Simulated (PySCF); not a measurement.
Debugging a PySCF script (FrNa)

```python
from pyscf import gto, scf, mp

mol = gto.M(
    atom='Fr 0 0 0; Na 0 0 3.591',
    basis='crenbl',
    ecp={'Fr': 'crenbl', 'Na': 'crenbl'},
    charge=0,
    spin=0,
    symmetry=True,
    verbose=4,
)
mf = scf.RHF(mol)
mf = mf.sfx2c1e()
mf.kernel()
mp.MP2(mf).kernel()
mf.dip_moment()
print('orbital energies (hartree):', mf.mo_energy[..., max(0, mol.nelec[1]-3):mol.nelec[0]+3].round(4))
```

```bash
$ OMP_NUM_THREADS=1 python input.py
```

The log, shortened:

```
[earlier lines left out]
DIIS = <class 'pyscf.scf.diis.CDIIS'>
diis_start_cycle = 1
diis_space = 8
diis_damp = 0
SCF conv_tol = 1e-09
SCF conv_tol_grad = None
SCF max_cycles = 50
direct_scf = True
direct_scf_tol = 1e-13

******** <class 'pyscf.x2c.sfx2c1e.SpinFreeX2CHelper'> ********
approx = 1e
xuncontract = 1
Freeze 0 electrons in irreps []
    18 free electrons in irreps A1 E1x E1y E2x E2y
Set gradient conv threshold to 3.16228e-05
Initial guess from minao.
Traceback (most recent call last):
  File "input.py", line 14, in <module>
    mf.kernel()
  File "<string>", line 2, in kernel
  File "pyscf/scf/hf.py", line 2099, in scf
    kernel(self, self.conv_tol, self.conv_tol_grad,
  File "pyscf/scf/hf.py", line 131, in kernel
    h1e = mf.get_hcore(mol)
          ^^^^^^^^^^^^^^^^^
  File "pyscf/x2c/sfx2c1e.py", line 93, in get_hcore
    hcore = self.with_x2c.get_hcore(mol)
            ^^^^^^^^^^^^^^^^^^^^^^^^^^^^
  File "pyscf/x2c/sfx2c1e.py", line 172, in get_hcore
    raise NotImplementedError
NotImplementedError
```

**Question.** Which setting is at fault, why, and what does a mended input give?

**Answer.** The spin-free X2C (on): spin-free X2C needs an all-electron basis and cannot be joined with a core potential. With this edit
```diff
- mf = mf.sfx2c1e()
```
the run finishes: E(SCF) = -66.390169 Eh, 9 cycles, E(MP2) − E(SCF) = -0.25406 Eh, μz(SCF) = -4.63 D.

Stability towards an unrestricted solution was not tested. The bond length is a typed value, not an optimised one.
